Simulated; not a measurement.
Reactions of Ge2H6S, SMILES `[GeH3][S][GeH3]`.

Isolated molecules relaxed with PBE0-D4/def2-TZVP; ΔE leaves out vibrations. CCSD(T)/CBS is the MP2 limit (def2-TZVPP, def2-QZVPP) plus CCSD(T) − MP2 in def2-TZVPP, frozen cores. This one scheme is used for every species. Functionals use def2-TZVPP. For Ge outer-core shells are correlated without core-valence functions, which leaves a few kJ/mol of doubt a bond. Scalar relativity is left out up to krypton. Each species was taken in one conformer, which may not be the lowest.

| reaction | B2PLYP (kcal/mol) | MP2/CBS(def2) (kcal/mol) | PBE-D4 (kcal/mol) |
| --- | --- | --- | --- |
| `[GeH3][S][GeH3]` + `CO[SiH3]` → `CO[SiH2][GeH3]` + `[SH][GeH3]` | 9.4 | 11.3 | 6.7 |
| `[GeH3][S][GeH3]` + `[SiH3]S` → `[SiH3][S][GeH3]` + `[SH][GeH3]` | -0.1 | 0.0 | -0.3 |
| `[GeH3][S][GeH3]` + `C[SiH2]N` → `C[SiH2][NH][GeH3]` + `[SH][GeH3]` | 9.4 | 10.6 | 11.1 |
| `[GeH3][S][GeH3]` + `NC#CO` → `NC#C[O][GeH3]` + `[SH][GeH3]` | 3.0 | 5.3 | 5.9 |
| `[GeH3][S][GeH3]` + `[NH2][GeH2][F]` → `[F][GeH2][NH][GeH3]` + `[SH][GeH3]` | 10.0 | 11.0 | 12.1 |
| `[GeH3][S][GeH3]` + `C[SiH](S)C#N` → `C[SiH]([GeH3])C#N` + `S[S][GeH3]` | 31.7 | 34.4 | 27.8 |
| `[GeH3][S][GeH3]` + `F[SiH2][AlH2]` → `F[SiH2][AlH][GeH3]` + `[SH][GeH3]` | 4.0 | 6.2 | 1.9 |
| `[GeH3][S][GeH3]` + `N[SiH2][SiH3]` → `[SiH3][SiH2][NH][GeH3]` + `[SH][GeH3]` | 9.4 | 10.6 | 11.2 |
| `[GeH3][S][GeH3]` + `NBS` → `NB[S][GeH3]` + `[SH][GeH3]` | 1.1 | 1.7 | 1.3 |
| `[GeH3][S][GeH3]` + `O[SiH2][SiH2]S` → `O[SiH2][SiH2][GeH3]` + `S[S][GeH3]` | 29.4 | 32.1 | 26.4 |

Problem. Give the CCSD(T)/CBS values in the same order. (An estimate is asked.)

Solution. The program gave: 9.3, 0.0, 9.7, 4.9, 10.2, 32.1, 4.1, 9.8, 1.6, 29.8 kcal/mol.

Largest T1 diagnostic: 0.013, for `NC#C[O][GeH3]`.

Wall-clock times of runs on species here (6 to 13 atoms): PBE-D4/def2-TZVPP single point (23 runs), 1.2 to 10 s each on 2 to 4 threads; CCSD(T)/def2-TZVPP single point (23 runs), 4.3 s to 6.3 min each on 2 to 4 threads, plus one NVIDIA H100 GPU for 3 of the runs. They ran on various AMD EPYC, Arm Neoverse and Intel Xeon processors (where recorded). Some hosts and some GPUs were shared, so the times are rough. The program was a development build.
